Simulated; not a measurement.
The palladium ion Pd2+, configuration [Ar] 3d10 4s2 4p5.5 4d8 4f0.5 (fractional occupations, a model configuration). Method: Dirac Kohn-Sham, PBE, spin-unpolarised, spherical densities, finite nucleus; open shells fill j = l - 1/2 first; Fermi nuclear charge, rms radius 4.5318 fm; computed with a radial shooting solver on a logarithmic mesh with Libxc functionals.

Normalised radial functions P(r) = r R(r) (large component), r in bohr:

| r | 5s1/2 | 4f5/2 |
|---|---|---|
| 0.002366 | 0.0335 | 0.0000 |
| 0.003793 | 0.0487 | 0.0000 |
| 0.006032 | 0.0672 | 0.0000 |
| 0.00967 | 0.0861 | 0.0000 |
| 0.01538 | 0.0949 | 0.0000 |
| 0.02466 | 0.0745 | 0.0000 |
| 0.03921 | 0.0045 | 0.0000 |
| 0.06237 | -0.1041 | 0.0001 |
| 0.09999 | -0.1533 | 0.0005 |
| 0.159 | -0.0025 | 0.0019 |
| 0.2549 | 0.2252 | 0.0061 |
| 0.4055 | 0.0694 | 0.0159 |
| 0.65 | -0.3420 | 0.0345 |
| 1.034 | -0.1216 | 0.0643 |
| 1.644 | 0.5596 | 0.1182 |
| 2.636 | 0.6803 | 0.2298 |
| 4.192 | 0.2592 | 0.3795 |
| 6.721 | 0.0262 | 0.4073 |
| 10.69 | 0.0004 | 0.1530 |
| 17.14 | 0.0000 | 0.0106 |

5s1/2 (empty): eigenvalue -23.041 eV, 4 radial nodes at r = 0.0401, 0.160, 0.437, 1.13 bohr, <r> = 2.51 bohr, 90 % of the charge inside 3.63 bohr. 4f5/2: eigenvalue -5.571 eV, 0 radial nodes, <r> = 6.13 bohr, 90 % of the charge inside 9.03 bohr.

Run time: the run behind this took 0.23 s of wall time on one thread (processor not recorded).
